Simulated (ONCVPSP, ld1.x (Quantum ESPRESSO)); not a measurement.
Hardness and transferability of assorted potentials

Generated with ld1.x 7.5 (TM, RRKJ, ultrasoft, PAW), atompaw 4.2 or ONCVPSP 4.0.1. The cutoff is in Ry: for ld1.x and atompaw files where the sum of valence levels is converged to 10 mRy in a Bessel basis, for ONCV files where the hardest occupied wave has 1 mHa per electron of residual kinetic energy. The error is the largest all-electron minus pseudo excitation energy over each file’s own test configurations (ionisations up to +4, promotions, holes and added fractions of an electron), all of which were solved. The labels leave out finer settings (local radius, basis sizes, second energies), which also bear on the numbers. Spin-polarised tests are not counted. The rows are a selection from randomly drawn settings: files with unsolved tests, undetermined cutoffs or missed reference levels are left out.

A true bound ghost makes a file unfit for plane-wave use even where its test errors are small: the radial tests pick states by their node count and pass the ghost by.

```tsv
element	potential	cutoff (Ry)	largest error (meV)	bound ghosts
Be	ONCV, PBE, scalar-relativistic, rc 0.95/0.72/0.85 (spd), local smoothed, core correction no, reference 1s2 2s2, qcut 10.2/9.2/12.2, projectors 2/2/2	257	+5.6	none
Fe	ONCV, PBE, scalar-relativistic, rc 1.10/1.40/1.25 (spd), local smoothed, core correction yes, reference 3s2 3p6 3d6 4s1, qcut 12/12.5/12.3, projectors 2/2/2	125	-49	none
Ge	ONCV, PBE, scalar-relativistic, rc 1.50/2.05/1.25 (spd), local smoothed, core correction yes, reference 3d10 4s2 4p2, qcut 3.5/3.4/12.7, projectors 2/2/1	130	-183	none
In	RRKJ, PBEsol, scalar-relativistic, rc 1.70/2.20 (sp), local s, core correction no, reference 5s1.5 5p0	25	+181	none
At	ONCV, PBEsol, scalar-relativistic, rc 1.85/2.10/1.80 (spd), local smoothed, core correction yes, reference 5d10 6s1.75 6p5.25, qcut 2.9/4.1/8.2, projectors 3/2/2	60	-16	none
Np	ONCV, PW91, fully relativistic, rc 2.70/2.80/3.50/1.55 (spdf), local smoothed, core correction yes, reference 5f4 6s2 6p6 6d1 7s1.5 7p0.5, qcut 4.7/4.3/5/12.5, projectors 2/3/2/2	104	+30	s, p3/2, p1/2
```

Problem. Fill in the row for Fe: ONCV, PBE, non-relativistic, rc 1.25/1.05/1.05 (spd), local smoothed, core correction yes, reference 3s2 3p6 3d6 4s2, qcut 12/14.1/15.9, projectors 2/2/2.

Solution. cutoff 178 Ry, largest error +5.5 meV, bound ghosts: none.

Cost: 7 timed runs behind this took 2.3 to 13 s of wall time each (median 6.2 s), on one thread (processor not recorded).
